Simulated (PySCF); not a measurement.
# Spin states and ions at one geometry of Bi(CH3)2I

PySCF 2.14.0, RKS BP86, Bi def2-SVP with ECP60, C def2-SVP, H def2-SVP, I def2-SVP with ECP28; non-relativistic Hamiltonian with scalar-relativistic core potentials where named; density fitting; no spin-orbit coupling; singlets restricted, open shells unrestricted. The geometry is relaxed for charge 0, singlet, vacuum:

```xyz
10

Bi    0.4276    0.7405    0.8293
C     2.3887    0.7897   -0.3817
H     2.1494    0.8701   -1.4584
H     2.9762    1.6707   -0.0513
H     2.9567   -0.1397   -0.1836
C    -0.5101    2.4636   -0.3817
H    -0.3207    2.2965   -1.4584
H    -1.5989    2.4910   -0.1835
H    -0.0406    3.4128   -0.0512
I    -0.7956   -1.3778   -0.6801
```

Energies count from the relaxed state; an electron taken off or put on is at rest in vacuum. Charges and spins are Mulliken's.

```tsv
state	energy (eV)	spin squared	charge on Bi1 (e)	spin on Bi1 (e)	dipole about the centre of mass (D)
charge 0, singlet, vacuum	0.00	0.00	0.47	0.00	3.39
charge 0, triplet, vacuum	3.10	2.00	0.22	1.02	2.08
charge -1, doublet, vacuum	-0.18	0.75	0.02	0.79	2.38
```

Question: What does the state charge +1, doublet, vacuum give?

Answer: energy (eV) 8.46, spin squared 0.75, charge on Bi1 (e) 0.66, spin on Bi1 (e) 0.19, dipole about the centre of mass (D) 3.34.

With an electron taken off (doublet) the charges change, summed by element, by Bi +0.20 e, C +0.02 e, H +0.34 e, I +0.44 e. The vertical ionisation energy is 8.46 eV, against −ε(HOMO) = 5.78 eV of the relaxed state. The level lies 2.7 eV too high, as is usual for semilocal functionals and global hybrids, which keep a self-interaction error.

With an electron put on (doublet) the charges change, summed by element, by Bi -0.44 e, C +0.08 e, H -0.32 e, I -0.32 e. The vertical electron affinity is 0.18 eV, against −ε(LUMO) = 2.67 eV of the relaxed state. The basis has no diffuse functions, which an added electron needs. The added electron's level lies above zero.

Open shells may have lower solutions than those found. Hard to converge, so the more doubtful: charge 0, triplet, vacuum.

Run times: 6 timed runs behind this (inputs of 10 atoms) took 4.8 s to 2.4 min of wall time each (median 28 s), on 2 threads of Intel Xeon 6975P-C (Granite Rapids). The hosts were shared, so the times are rough.
